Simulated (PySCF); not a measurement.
PySCF input (TPSSh/def2-TZVPD):

```python
from pyscf import gto, scf, dft

mol = gto.M(
    atom='''
    Te   -0.00255578   -0.25072198    0.06810563
    F     2.05783164   -0.11350713    0.01357017
    F     0.01659338    1.62780796   -0.44217460
    F    -2.05965827   -0.06568495    0.03510521
    ''',
    basis='def2-tzvpd',
    ecp='def2-tzvp',
    charge=-1,
    spin=0,
    verbose=4,
)

mf = dft.RKS(mol, xc='tpssh').density_fit(auxbasis='def2-universal-jkfit')
mf.grids.level = 3
mf.conv_tol = 1e-9
mf.max_cycle = 100
mf.max_memory = 1500
mf.kernel()
if not mf.converged:
    mf = mf.newton()
    mf.kernel(mf.make_rdm1())
mf.analyze()
```

End of the output:

```
Extra cycle  E= -567.705861381538  delta_E= 1.02e-12  |g|= 3.52e-06  |ddm|= 3.12e-06
converged SCF energy = -567.705861381538
**** SCF Summaries ****
Total Energy =                        -567.705861381537602
Nuclear Repulsion Energy =             211.293508678088955
One-electron Energy =                -1318.723747006741178
Two-electron Energy =                  539.724376947114592
Two-electron Coulomb Energy =          592.058297908869690
DFT Exchange-Correlation Energy =      -52.333920961755112
HOMO-LUMO gap [eV] =                     2.865166447971994
**** MO energy ****
MO #1   energy= -24.3950374391501  occ= 2
MO #2   energy= -24.3485662730828  occ= 2
MO #3   energy= -24.3485559430231  occ= 2
MO #4   energy= -6.04306404714553  occ= 2
MO #5   energy= -4.19242248407093  occ= 2
MO #6   energy= -4.19188541292725  occ= 2
MO #7   energy= -4.17304345165652  occ= 2
MO #8   energy= -1.41889005868438  occ= 2
MO #9   energy= -1.41670511445971  occ= 2
MO #10  energy= -1.40084803194808  occ= 2
MO #11  energy= -1.4006054277574   occ= 2
MO #12  energy= -1.3959236610795   occ= 2
MO #13  energy= -0.941144668437598 occ= 2
MO #14  energy= -0.888619276398363 occ= 2
MO #15  energy= -0.885953895586311 occ= 2
MO #16  energy= -0.421888109922943 occ= 2
MO #17  energy= -0.242105969035757 occ= 2
MO #18  energy= -0.241963193194174 occ= 2
MO #19  energy= -0.209641280039323 occ= 2
MO #20  energy= -0.194352993532318 occ= 2
MO #21  energy= -0.162426501121379 occ= 2
MO #22  energy= -0.159087307670412 occ= 2
MO #23  energy= -0.155202279409748 occ= 2
MO #24  energy= -0.147691862306157 occ= 2
MO #25  energy= -0.120649125584634 occ= 2
MO #26  energy= -0.0131959243982109 occ= 2
MO #27  energy= 0.0920970013596367 occ= 0
MO #28  energy= 0.125846862256646  occ= 0
MO #29  energy= 0.133073141821365  occ= 0
MO #30  energy= 0.135897881755613  occ= 0
MO #31  energy= 0.158966298725046  occ= 0
MO #32  energy= 0.175773420971592  occ= 0
MO #33  energy= 0.212325152656182  occ= 0
MO #34  energy= 0.229041690670839  occ= 0
MO #35  energy= 0.244757900560323  occ= 0
MO #36  energy= 0.250330768233777  occ= 0
MO #37  energy= 0.255694182438222  occ= 0
MO #38  energy= 0.269398106866135  occ= 0
MO #39  energy= 0.289427654683038  occ= 0
MO #40  energy= 0.293261746397711  occ= 0
MO #41  energy= 0.302734736531304  occ= 0
MO #42  energy= 0.303393985974757  occ= 0
MO #43  energy= 0.308104013297788  occ= 0
MO #44  energy= 0.341234237498597  occ= 0
MO #45  energy= 0.356179100314627  occ= 0
MO #46  energy= 0.362259621503688  occ= 0
MO #47  energy= 0.386385782018224  occ= 0
MO #48  energy= 0.398073262526204  occ= 0
MO #49  energy= 0.407627323932387  occ= 0
MO #50  energy= 0.420768153036596  occ= 0
MO #51  energy= 0.493635765374002  occ= 0
MO #52  energy= 0.497584159795498  occ= 0
MO #53  energy= 0.523771102086388  occ= 0
MO #54  energy= 0.527680400313293  occ= 0
MO #55  energy= 0.532539271689608  occ= 0
MO #56  energy= 0.559973098924925  occ= 0
MO #57  energy= 0.575507516260429  occ= 0
MO #58  energy= 0.643130985829924  occ= 0
MO #59  energy= 0.671599634022351  occ= 0
MO #60  energy= 0.684180766009851  occ= 0
MO #61  energy= 0.709054312618154  occ= 0
MO #62  energy= 0.713532070910596  occ= 0
MO #63  energy= 0.732730822199017  occ= 0
MO #64  energy= 0.76388874386966   occ= 0
MO #65  energy= 0.786752959870161  occ= 0
MO #66  energy= 0.791151712404472  occ= 0
MO #67  energy= 0.815439893845307  occ= 0
MO #68  energy= 0.821695755437163  occ= 0
MO #69  energy= 0.83528206411022   occ= 0
MO #70  energy= 0.836566560622132  occ= 0
MO #71  energy= 0.841779647151668  occ= 0
MO #72  energy= 0.854839230277896  occ= 0
MO #73  energy= 0.897862529844184  occ= 0
MO #74  energy= 0.904330874923047  occ= 0
MO #75  energy= 0.95806872502259   occ= 0
MO #76  energy= 0.966102479390717  occ= 0
MO #77  energy= 1.02163153436619   occ= 0
MO #78  energy= 1.0341972391054    occ= 0
MO #79  energy= 1.06247965550896   occ= 0
MO #80  energy= 1.08237642176986   occ= 0
MO #81  energy= 1.13849457043886   occ= 0
MO #82  energy= 1.15005922725074   occ= 0
MO #83  energy= 1.16770213741324   occ= 0
MO #84  energy= 1.19905792263242   occ= 0
MO #85  energy= 1.24857947211278   occ= 0
MO #86  energy= 1.25261707844134   occ= 0
MO #87  energy= 1.2556699823847    occ= 0
MO #88  energy= 1.27038517627055   occ= 0
MO #89  energy= 1.28803352461641   occ= 0
MO #90  energy= 1.32887800939632   occ= 0
MO #91  energy= 1.36000893088863   occ= 0
MO #92  energy= 1.47506094139474   occ= 0
MO #93  energy= 1.52439077025521   occ= 0
MO #94  energy= 1.58000380174091   occ= 0
MO #95  energy= 1.61428890402207   occ= 0
MO #96  energy= 1.64035733485365   occ= 0
MO #97  energy= 1.6665677813633    occ= 0
MO #98  energy= 1.70080778025998   occ= 0
MO #99  energy= 1.71635487929246   occ= 0
MO #100 energy= 1.82272978810525   occ= 0
MO #101 energy= 2.41473265252083   occ= 0
MO #102 energy= 2.44814883866156   occ= 0
MO #103 energy= 2.46002592483772   occ= 0
MO #104 energy= 2.46429570836704   occ= 0
MO #105 energy= 2.46687147711176   occ= 0
MO #106 energy= 2.48242141849445   occ= 0
MO #107 energy= 2.48274773540576   occ= 0
[...]
```
